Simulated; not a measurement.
The numbers below are computed, except where a source is named.
At11+, 74 electrons, occupied as [Xe] 4f14 5d6 (the NIST ground configuration). Level of theory: non-relativistic Kohn-Sham, PBE, spin-polarised, spherical densities, point nucleus; open shells are filled with parallel spins first (spin-orbit coupling, left out, can overturn this in heavy ions); relativity is left out, which matters for an element this heavy (a radial shooting solver on a logarithmic mesh with Libxc functionals).

Normalised radial functions P(r) = r R(r), r in bohr:

```
   r/bohr * 6s up, o 6s down (the largest magnitude, 0.907, reaches the edge; | marks zero, & curves that meet)
0.0007903                             |&
 0.001054                             |&
 0.001406                             |&
 0.001875                             | &
 0.002501                             | &
 0.003309                             | &
 0.004413                             |  &
 0.005886                             |  &
 0.007851                             |   &
  0.01047                             |   &
  0.01397                             |  &
  0.01863                             |o*
  0.02484                            &|
  0.03314                         &   |
   0.0442                       &     |
  0.05848                       *o    |
  0.07799                           & |
    0.104                             |    &
   0.1387                             |        &
   0.1851                             |   &
   0.2468                      &      |
   0.3292                 &           |
   0.4391                           & |
   0.5856                             |             &
    0.781                             |              &
    1.042                        &    |
    1.378   *o                        |
    1.838  &                          |
    2.452                &            |
     3.27                          &  |
    4.362                             &
```

6s up (empty): eigenvalue -147.08 eV, 5 radial nodes at r = 0.0226, 0.0840, 0.208, 0.455, 0.986 bohr, <r> = 1.64 bohr, 90 % of the charge inside 2.26 bohr. 6s down (empty): eigenvalue -144.93 eV, 5 radial nodes at r = 0.0226, 0.0840, 0.208, 0.455, 0.986 bohr, <r> = 1.65 bohr, 90 % of the charge inside 2.28 bohr.

Cost: the run behind this needed 0.3 s (wall time) on one thread (processor not recorded).
